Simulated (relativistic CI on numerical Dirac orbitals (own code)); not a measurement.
**Energy levels of Db81+**

Calculated at this level of theory: Dirac-Coulomb-Breit CI, KLI orbitals optimised for each configuration, QED by a radiative potential, unscaled Slater integrals (own radial code, finite nucleus).

Configuration list (outside the closed core [Ne]): 3s2 3p6 3d6, 3s2 3p5 3d7, 3s2 3p4 3d8, 3s 3p6 3d7, 3p6 3d8, 3s 3p5 3d8, 3s2 3p6 3d5 4s, 3s2 3p6 3d5 4p, 3s2 3p4 3d7 4s, 3s2 3p6 3d5 4d, 3s2 3p5 3d6 4s, 3s2 3p6 3d5 4f, 3s2 3p6 3d4 4s2, 3s2 3p6 3d5 5s, 3s2 3p5 3d5 4s2, 3s 3p6 3d6 4s. Levels of other configurations are missing.

The lowest level is 3s2 3p6 3d6 3F_4, with 43 % of that term; Hund's rules for 3s2 3p6 3d6 give 5D with J = 4, of which the calculation keeps J, while another term leads.

| No. | Configuration | Term | J | E (eV) | % | Landé g | Lifetime (s) | jj configuration (%) |
| --- | --- | --- | --- | --- | --- | --- | --- | --- |
| 1 | 3s2 3p6 3d6 | 3F | 4 | 0.00 | 43 | 1.188 |  | 3d5/2^2 (100) |
| 2 | 3s2 3p6 3d6 | 3P | 2 | 14.35 | 35 | 1.198 | 9.27e+00 | 3d5/2^2 (100) |
| 3 | 3s2 3p6 3d6 | 3P | 0 | 48.17 | 60 |  | 3.27e-02 | 3d5/2^2 (99) |
| 4 | 3s2 3p6 3d6 | 5D | 4 | 354.57 | 47 | 1.170 | 2.09e-09 | 3d3/2^3 3d5/2^3 (100) |
| 5 | 3s2 3p6 3d6 | 5D | 3 | 355.54 | 51 | 1.276 | 1.77e-09 | 3d3/2^3 3d5/2^3 (100) |
| 6 | 3s2 3p6 3d6 | 3H | 6 | 363.67 | 62 | 1.077 | 2.68e-05 | 3d3/2^3 3d5/2^3 (100) |
| 7 | 3s2 3p6 3d6 | 5D | 1 | 364.28 | 38 | 1.175 | 1.52e-09 | 3d3/2^3 3d5/2^3 (100) |
| 8 | 3s2 3p6 3d6 | 3G | 5 | 365.22 | 63 | 1.113 | 9.92e-09 | 3d3/2^3 3d5/2^3 (100) |
| 9 | 3s2 3p6 3d6 | 3F | 2 | 379.19 | 46 | 1.000 | 3.44e-09 | 3d3/2^3 3d5/2^3 (100) |
| 10 | 3s2 3p6 3d6 | 3D | 3 | 381.21 | 35 | 1.058 | 6.65e-09 | 3d3/2^3 3d5/2^3 (100) |
| 11 | 3s2 3p6 3d6 | 3P | 0 | 394.49 | 50 |  | 8.57e-07 | 3d3/2^3 3d5/2^3 (99) |
| 12 | 3s2 3p6 3d6 | 1G | 4 | 403.98 | 51 | 1.037 | 2.89e-07 | 3d3/2^3 3d5/2^3 (100) |
| 13 | 3s2 3p6 3d6 | 3F | 3 | 407.47 | 60 | 1.041 | 9.52e-09 | 3d3/2^3 3d5/2^3 (100) |
| 14 | 3s2 3p6 3d6 | 3P | 1 | 408.14 | 77 | 1.286 | 4.24e-09 | 3d3/2^3 3d5/2^3 (100) |
| 15 | 3s2 3p6 3d6 | 1D | 2 | 408.75 | 33 | 1.101 | 3.26e-08 | 3d3/2^3 3d5/2^3 (99) |
| 16 | 3s2 3p6 3d6 | 5D | 2 | 718.11 | 66 | 1.390 | 9.28e-10 | 3d3/2^2 3d5/2^4 (100) |
| 17 | 3s2 3p6 3d6 | 5D | 0 | 722.05 | 68 |  | 8.22e-10 | 3d3/2^2 3d5/2^4 (100) |
| 18 | 3s2 3p6 3d6 | 3H | 4 | 724.07 | 42 | 1.094 | 1.24e-09 | 3d3/2^2 3d5/2^4 (100) |
| 19 | 3s2 3p6 3d6 | 5D | 3 | 729.60 | 40 | 1.189 | 1.27e-09 | 3d3/2^2 3d5/2^4 (99) |
| 20 | 3s2 3p6 3d6 | 3H | 5 | 729.78 | 63 | 1.068 | 2.01e-09 | 3d3/2^2 3d5/2^4 (100) |
| 21 | 3s2 3p6 3d6 | 1I | 6 | 732.52 | 62 | 1.037 | 3.72e-09 | 3d3/2^2 3d5/2^4 (100) |
| 22 | 3s2 3p6 3d6 | 3F | 3 | 743.31 | 42 | 0.979 | 1.80e-09 | 3d3/2^2 3d5/2^4 (100) |
| 23 | 3s2 3p6 3d6 | 3D | 1 | 745.47 | 51 | 0.962 | 1.48e-09 | 3d3/2^2 3d5/2^4 (100) |
| 24 | 3s2 3p6 3d6 | 1G | 4 | 746.17 | 47 | 1.018 | 2.73e-09 | 3d3/2^2 3d5/2^4 (100) |
| 25 | 3s2 3p6 3d6 | 3F | 2 | 750.52 | 35 | 1.035 | 2.34e-09 | 3d3/2^2 3d5/2^4 (100) |
| 26 | 3s2 3p6 3d6 | 3F | 2 | 770.72 | 62 | 0.894 | 1.50e-09 | 3d3/2^2 3d5/2^4 (100) |
| 27 | 3s2 3p6 3d6 | 3F | 4 | 778.26 | 63 | 1.142 | 2.51e-09 | 3d3/2^2 3d5/2^4 (100) |
| 28 | 3s2 3p6 3d6 | 1D | 2 | 804.89 | 69 | 1.032 | 3.11e-09 | 3d3/2^2 3d5/2^4 (100) |
| 29 | 3s2 3p6 3d6 | 1S | 0 | 835.67 | 75 |  | 2.59e-09 | 3d3/2^2 3d5/2^4 (99) |
| 30 | 3s2 3p5 3d7 | 5G° | 6 | 874.68 | 54 | 1.221 | 1.31e-11 | 3p3/2^3 3d5/2^3 (99) |
| 31 | 3s2 3p5 3d7 | 3G° | 5 | 891.04 | 46 | 1.200 | 7.05e-13 | 3p3/2^3 3d5/2^3 (100) |
| 32 | 3s2 3p5 3d7 | 3P° | 0 | 894.16 | 60 |  | 1.28e-11 | 3p3/2^3 3d5/2^3 (100) |
| 33 | 3s2 3p5 3d7 | 3D° | 3 | 895.66 | 50 | 1.212 | 1.46e-12 | 3p3/2^3 3d5/2^3 (100) |
| 34 | 3s2 3p5 3d7 | 3P° | 2 | 918.69 | 34 | 1.235 | 1.53e-12 | 3p3/2^3 3d5/2^3 (100) |
| 35 | 3s2 3p5 3d7 | 3F° | 4 | 919.47 | 56 | 1.233 | 7.59e-12 | 3p3/2^3 3d5/2^3 (99) |
| 36 | 3s2 3p5 3d7 | 3P° | 2 | 938.19 | 34 | 1.198 | 2.41e-13 | 3p3/2^3 3d5/2^3 (100) |
| 37 | 3s2 3p5 3d7 | 3F° | 4 | 946.47 | 43 | 1.182 | 1.32e-13 | 3p3/2^3 3d5/2^3 (100) |
| 38 | 3s2 3p5 3d7 | 3D° | 3 | 949.74 | 50 | 1.195 | 3.92e-13 | 3p3/2^3 3d5/2^3 (100) |
| 39 | 3s2 3p5 3d7 | 3D° | 3 | 967.30 | 40 | 1.218 | 9.88e-14 | 3p3/2^3 3d5/2^3 (99) |
| 40 | 3s2 3p5 3d7 | 1P° | 1 | 969.80 | 30 | 1.200 | 2.20e-13 | 3p3/2^3 3d5/2^3 (100) |
| 41 | 3s2 3p5 3d7 | 3P° | 1 | 990.83 | 33 | 1.134 | 9.65e-14 | 3p3/2^3 3d5/2^3 (99) |
| 42 | 3s2 3p6 3d6 | 3P | 1 | 1090.60 | 55 | 1.477 | 6.48e-10 | 3d3/2 3d5/2^5 (100) |
| 43 | 3s2 3p6 3d6 | 1G | 4 | 1106.29 | 32 | 1.018 | 9.97e-10 | 3d3/2 3d5/2^5 (100) |
| 44 | 3s2 3p6 3d6 | 1D | 2 | 1117.16 | 25 | 1.143 | 1.01e-09 | 3d3/2 3d5/2^5 (100) |
| 45 | 3s2 3p6 3d6 | 3F | 3 | 1121.08 | 35 | 1.051 | 1.03e-09 | 3d3/2 3d5/2^5 (100) |

Energies count from the lowest computed level; ° marks odd parity; lifetimes are radiative, by E1, M1, E2, M2 decay to levels of this space only. Filled j subshells are mostly left out of the jj labels.

The mean weight of the leading LS term, summed over parents, in these 45 levels is 49 %, and that of the leading jj configuration (from the same eigenvectors) 100 %, so jj coupling describes them better and the LS labels are nominal.

At this charge energies of transitions that change n are usually good to better than 1 %, and those within a shell (Δn = 0) to a few per cent.

LS names give the leading component of a level, which can be under half, so a name can repeat, a term be missing and a line seem to break the LS rules.

The run behind this took 1.5 s of wall time on one thread (processor not recorded).
